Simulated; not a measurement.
Reactions of `CB[SiH](O)Cl`.

Gas-phase electronic energies from the program, PBE0-D4/def2-TZVP geometries. CBS: MP2 limit from def2 TZ/QZ plus the TZ coupled-cluster correction, frozen cores. This one scheme is used for every species. Functionals use def2-TZVPP. For Ga, Ge, Se outer-core shells are correlated without core-valence functions, which leaves a few kJ/mol of doubt a bond. Scalar relativity is left out up to krypton. Each species was taken in one conformer, which may not be the lowest. Close contacts that the SMILES don't draw, and that count in the energies: Ga···Cl 2.76 Å in `ClC[SiH2][GaH2]`; Se···B 2.35 Å in `CBC[SeH]`.

| reaction | B2PLYP (kJ/mol) | CCSD(T)/CBS(def2) (kJ/mol) |
| --- | --- | --- |
| `CB[SiH](O)Cl` + CH₃OH → `CO[SiH](O)Cl` + `BC` | -142 | -138 |
| `CB[SiH](O)Cl` + `CO[SiH]([SiH3])Cl` → `CO[Si@H](Cl)[Si@H](O)Cl` + `CB[SiH3]` | 6 | 6 |
| `CB[SiH](O)Cl` + `O[Si](O)(F)F` → `O[SiH](Cl)O[Si](O)(F)F` + `BC` | -157 | -156 |
| `CB[SiH](O)Cl` + `C[SiH2][GaH2]` → `CB[SiH2]O` + `ClC[SiH2][GaH2]` | 182 | 177 |
| `CB[SiH](O)Cl` + `COC[SeH]` → `CBC[SeH]` + `CO[SiH](O)Cl` | -237 | -242 |
| `CB[SiH](O)Cl` + `[CH3][Al]([AlH2])[SiH3]` → `CB[SiH]([SiH3])Cl` + `[CH3][Al]([OH])[AlH2]` | -45 | -45 |
| `CB[SiH](O)Cl` + `N[SiH](O)O` → `O[SiH](O)N[SiH](O)Cl` + `BC` | -106 | -107 |
| `CB[SiH](O)Cl` + `O[SiH2][SiH]([SiH3])Cl` → `CB[SiH]([SiH3])Cl` + `O[SiH2][SiH](O)Cl` | -1 | 0 |
| `CB[SiH](O)Cl` + `[OH][GeH3]` → `O[SiH](Cl)[O][GeH3]` + `BC` | -159 | -158 |

Largest T1 diagnostic: 0.012, for `ClC[SiH2][GaH2]`.

Wall-clock times of runs on species here (6 to 13 atoms): PBE0-D4/def2-TZVPP single point (23 runs), 0.4 to 11 s each on 2 to 4 threads, plus one NVIDIA H100 GPU for 2 of the runs; PBE0-D4/def2-TZVP vibrational analysis (13 runs), 11 s to 3.2 min each on 2 to 4 threads, plus one NVIDIA H100 GPU for one of the runs. They ran on various AMD EPYC, Arm Neoverse and Intel Xeon processors (where recorded). Some hosts and some GPUs were shared, and the program was a development build.
